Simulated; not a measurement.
Species: the rutherfordium ion Rf2+. Configuration: [Rn] 5f14 7s2. All-electron calculation, scalar-relativistic Kohn-Sham, PBE, spin-polarised, spherical densities, point nucleus. Program: a radial shooting solver on a logarithmic mesh with Libxc functionals.

Unscreened Slater integrals over Kohn-Sham orbitals (eV). They are taken over the spin-up orbitals.

\begin{tabular}{lr}
integral & value \\ \hline
F0(7s,7s) & 8.6791 \\
F0(7s,5f) & 10.974 \\
G3(7s,5f) & 0.57614 \\
F0(7s,6p) & 10.477 \\
G1(7s,6p) & 1.2544 \\
F0(7s,6s) & 10.780 \\
G0(7s,6s) & 0.46030 \\
F0(5f,5f) & 26.432 \\
F2(5f,5f) & 13.185 \\
F4(5f,5f) & 8.6531 \\
F6(5f,5f) & 6.3735 \\
F0(5f,6p) & 19.661 \\
F2(5f,6p) & 8.2416 \\
G2(5f,6p) & 4.8295 \\
G4(5f,6p) & 3.6457 \\
F0(5f,6s) & 23.255 \\
G3(5f,6s) & 6.8288 \\
F0(6p,6p) & 16.999 \\
F2(6p,6p) & 9.3051 \\
F0(6p,6s) & 18.761 \\
G1(6p,6s) & 11.204 \\
F0(6s,6s) & 21.533 \\
\end{tabular}

The run behind this took 0.55 s (wall time) on one thread (processor not recorded).
